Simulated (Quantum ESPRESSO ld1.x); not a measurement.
The numbers below are computed, except where a source is named.
All-electron atom: the californium ion Cf14+ in [Hg] 5f3 6p1. Code: ld1.x of Quantum ESPRESSO 7.5. Model: scalar-relativistic Kohn-Sham, revPBE, spin-unpolarised, spherical densities, point nucleus.

Unscreened Slater integrals over Kohn-Sham orbitals (cm^-1). Empty in this configuration: 6d.

F0(6p,6p): 153510
F2(6p,6p): 84538
F0(6p,5f): 174410
F2(6p,5f): 77323
G2(6p,5f): 38555
G4(6p,5f): 31519
F0(6p,6s): 162430
G1(6p,6s): 103350
F0(6p,5d): 181850
F2(6p,5d): 69219
G1(6p,5d): 20096
G3(6p,5d): 20244
F0(6p,6d): 141010
F2(6p,6d): 74605
G1(6p,6d): 87328
G3(6p,6d): 56386
F0(5f,5f): 221250
F2(5f,5f): 115270
F4(5f,5f): 77617
F6(5f,5f): 57941
F0(5f,6s): 190870
G3(5f,6s): 51723
F0(5f,5d): 239960
F2(5f,5d): 122810
F4(5f,5d): 82281
G1(5f,5d): 151440
G3(5f,5d): 95569
G5(5f,5d): 69046
F0(5f,6d): 155570
F2(5f,6d): 60458
F4(5f,6d): 33929
G1(5f,6d): 22079
G3(5f,6d): 21276
G5(5f,6d): 17772
F0(6s,6s): 174270
F0(6s,5d): 200880
G2(6s,5d): 35666
F0(6s,6d): 147030
G2(6s,6d): 51812
F0(5d,5d): 265550
F2(5d,5d): 141330
F4(5d,5d): 97048
F0(5d,6d): 161130
F2(5d,6d): 53011
F4(5d,6d): 27090
G0(5d,6d): 10840
G2(5d,6d): 14712
G4(5d,6d): 13075
F0(6d,6d): 132000
F2(6d,6d): 71929
F4(6d,6d): 50153

Derived for the open shells (J is the average intra-shell exchange parameter used in DFT+U). 5f: F4/F2 = 0.673, F6/F2 = 0.503, J = (286 F2 + 195 F4 + 250 F6)/6435 = 9726 cm^-1. 6p: J = F2/5 = 16910 cm^-1.

The calculation behind this needed 0.84 s (wall time) on one thread of Intel Xeon at 2.6 GHz. The host was shared, so the time is rough.
